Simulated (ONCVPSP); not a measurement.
## Cutoff test, Mo (Z = 42), ONCV

molybdenum (Mo), optimised norm-conserving Vanderbilt (ONCV), made with ONCVPSP 4.0.1 (BLYP, scalar-relativistic). Core [Ar] 3d10, reference 4s2 4p6 4d5 5s0.5 5p0.5. Waves: 4s+5s: rc 1.60 bohr, ncon 4, nbas 8, qcut 9 1/bohr, 2 projectors; 4p+5p: rc 2.15 bohr, ncon 4, nbas 7, qcut 7.5 1/bohr, 3 projectors, debl 0.4 Ha; 4d: rc 2.30 bohr, ncon 5, nbas 9, qcut 7.5 1/bohr, 2 projectors, debl 3.3 Ha. Local part: polynomial inside 1.10 bohr (lpopt 5, dvloc0 0 Ha). Core correction: Teter function, fcfact 5.5, rcfact 1.

Q: For each optimised wave give the share of its norm inside rc, the residual kinetic energy above qcut (Ha) and the cutoffs (Ha) for errors of 10, 1, 0.1 and 0.01 mHa per electron.

A:

| wave | norm inside rc | residual KE | 10 mHa | 1 mHa | 0.1 mHa | 0.01 mHa |
| --- | --- | --- | --- | --- | --- | --- |
| 4s | 0.895 | 6.8e-08 | 19.7 | 25.4 | 30.1 | 33.7 |
| 5s | 0.040 | 3.2e-08 | 14.5 | 21.8 | 27.6 | 32.3 |
| 4p | 0.960 | 1.4e-08 | 10.2 | 13.5 | 16.6 | 19.3 |
| 5p | 0.030 | 2.6e-09 | 5.9 | 9.4 | 12.4 | 14.8 |
| p projector 3 | 0.063 | 9.0e-09 | 7.1 | 10.4 | 13.0 | 15.4 |
| 4d | 0.709 | 5.0e-08 | 13.2 | 17.3 | 20.8 | 23.4 |
| d projector 2 | 0.176 | 3.6e-06 | 15.9 | 20.3 | 23.9 | 26.9 |

The occupied waves need 25 Ha and 30 Ha for 1 and 0.1 mHa. 1 of 4 tests not solved or not reliable.

Run time: the ONCVPSP run behind this took 4.4 s on one thread (processor not recorded).
